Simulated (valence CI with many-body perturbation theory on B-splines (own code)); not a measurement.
## Db XXXIV: input, log and results

Computed by relativistic CI+MBPT: four valence electrons over a frozen Dirac-Fock core [Xe] 4f14, radial functions for each j: 6 s, 6 p, 5 d, 5 f, 1 g, with the one-electron correlation potential Σ1 (screened to all orders), the two-electron term Σ2, the three-electron term Σ3, Breit, model QED; selected single and double excitations, second order for the rest, scaled by the run's own slope (own B-spline code, finite nucleus).

Command, and the settings that its task file holds:

```sh
python run_cv.py task.json out
```

```
atom Db  Z=105  mass_number=268  rms_radius_fm=5.9599
core [Xe] 4f14
valence 5d4
avg = 1
basis = S
breit = 1
cap = 20000
capref = 1200
cscale = 1
de = 0.0
dress = 0
eps = 2e-08
extrap = 1
h = 0.27
hh = 1
l2 = 3
lcore = 6
maxit = 60
n2 = 5
natural = 1
nlev = 30
nno = [3, 3, 3, 3, 1]
nroot = 26
nsp = [3, 3, 2, 2, 0]
pt2 = 1
qed = 1
rpa = 1
s1 = 1
s2 = 1
s3 = 1
screen = 1
tol = 2e-05
whole = 1
```

It took 50 s on 1 thread of Arm Neoverse V2 (shared host).

Log. The first blocks belong to the next ion, which gives the ionisation energy. Fields: 2J, parity (1 odd), roots, reference size, generating configurations, candidates as configurations/state functions, variational space P, stored matrix elements, Davidson steps; e2 is the range of second-order energies in hartree. The first line gives the box (bohr), its intervals, the orbitals and the steps of their self-consistent field. Window is the range of levels sought, series limit the energy at which the first omitted orbital would enter, core excitation an estimate of the first excitation out of the core, left out the lowest levels not solved, and shifts from estimates the range by which levels moved from their first estimate, all in cm⁻¹.

```
rmax 5.5 intervals 59 orbitals 40 references ['5d4', '5d3 5f', '5d3 6s', '5d3 6p', '5d2 5f2'] scf 4 t 1.4
2J=3 par=0 roots 2 ref 38 generators 3 cand 792/1911 P 473/1111 nnz 0 it 0
2J=3 par=0 roots 2 ref 38 generators 9 cand 1329/3197 P 667/1611 nnz 0 it 5
   second order: generators 14 cand 1922/4487 e2 -0.00001 -0.00000
reference levels 845, estimated 34, window 705599 1/cm; series limit 3177549, core excitation 1131223
2J=0 par=0 roots 5 ref 28 generators 9 cand 2749/6335 P 1084/2037 nnz 0 it 4
2J=0 par=0 roots 5 ref 28 generators 15 cand 4032/9236 P 1457/3044 nnz 1.2e+06 it 4
   second order: generators 26 cand 5627/13292 e2 -0.00002 -0.00000
2J=2 par=0 roots 4 ref 51 generators 7 cand 3160/18952 P 824/3998 nnz 3.6e+06 it 5
2J=2 par=0 roots 4 ref 51 generators 11 cand 3489/21107 P 1121/5476 nnz 5.7e+06 it 5
   second order: generators 20 cand 4940/30246 e2 -0.00003 -0.00002
2J=8 par=0 roots 7 ref 91 generators 8 cand 3293/32377 P 555/3989 nnz 3.7e+06 it 4
2J=8 par=0 roots 7 ref 91 generators 14 cand 3819/39505 P 1173/7876 nnz 1.2e+07 it 6
   second order: generators 25 cand 4987/56212 e2 -0.00004 -0.00002
2J=4 par=0 roots 8 ref 88 generators 10 cand 3325/29033 P 596/3995 nnz 3.5e+06 it 4
2J=4 par=0 roots 8 ref 88 generators 16 cand 4477/40000 P 1282/8572 nnz 1.3e+07 it 8
   second order: generators 29 cand 5545/48166 e2 -0.00004 -0.00001
2J=6 par=0 roots 6 ref 85 generators 7 cand 3328/33120 P 507/3988 nnz 3.8e+06 it 4
2J=6 par=0 roots 6 ref 85 generators 13 cand 4522/47054 P 1108/8235 nnz 1.3e+07 it 5
   second order: generators 22 cand 5022/54410 e2 -0.00003 -0.00002
2J=10 par=0 roots 2 ref 67 generators 2 cand 694/3268 P 625/3989 nnz 4.2e+06 it 4
2J=10 par=0 roots 2 ref 67 generators 7 cand 2932/25717 P 844/5188 nnz 6.4e+06 it 5
   second order: generators 14 cand 4451/46614 e2 -0.00003 -0.00002
2J=12 par=0 roots 2 ref 55 generators 2 cand 426/1542 P 693/3125 nnz 2.6e+06 it 3
2J=12 par=0 roots 2 ref 55 generators 7 cand 3348/27212 P 855/3819 nnz 3.4e+06 it 5
   second order: generators 11 cand 3834/32049 e2 -0.00002 -0.00002
left out: unestimated 1614723, estimated none, shifts from estimates -116 to 0
operators 5.1
```

The Davidson iterations converged.

No measured spectrum was set against this ion. As an estimate, large intervals hold to a few tenths of a per cent, small ones and those within an open d or f shell to about a per cent. Only levels of the ground parity were solved; by the run's estimate the other parity begins above the list, which can be wrong where configurations are misplaced.

* Valence energy: -168.9357 hartree
* Ionisation energy: 1089.8 eV (NIST: 1089 ± 5 eV (theoretical))
* Reference configurations for the orbitals: 5d4, 5d3 5f, 5d3 6s, 5d3 6p, 5d2 5f2
* Radial orbitals: 40
* Box radius: 5.543 bohr
* Largest variational space: 8572
* Lowest levels: (5d3/2^4) J=0 0.000, (5d3/2^3 5d5/2) J=1 23.626, (5d3/2^3 5d5/2) J=4 27.429, (5d3/2^3 5d5/2) J=2 28.099, (5d3/2^3 5d5/2) J=3 28.987, (5d3/2^2 5d5/2^2) J=2 [a] 49.850, (5d3/2^2 5d5/2^2) J=0 [a] 49.909, (5d3/2^2 5d5/2^2) J=4 [a] 51.002, (5d3/2^2 5d5/2^2) J=3 [a] 51.275, (5d3/2^2 5d5/2^2) J=5 52.687, (5d3/2^2 5d5/2^2) J=1 53.817, (5d3/2^2 5d5/2^2) J=6 53.832, (5d3/2^2 5d5/2^2) J=3 [b] 54.714, (5d3/2^2 5d5/2^2) J=4 [b] 55.207 eV

Levels are named by their leading jj configuration (3d3/2^4 stands for four electrons in 3d with j = 3/2), which in mixed levels can hold well under half, so a name can repeat and another be missing. Letters in brackets count levels of one name in rising energy.
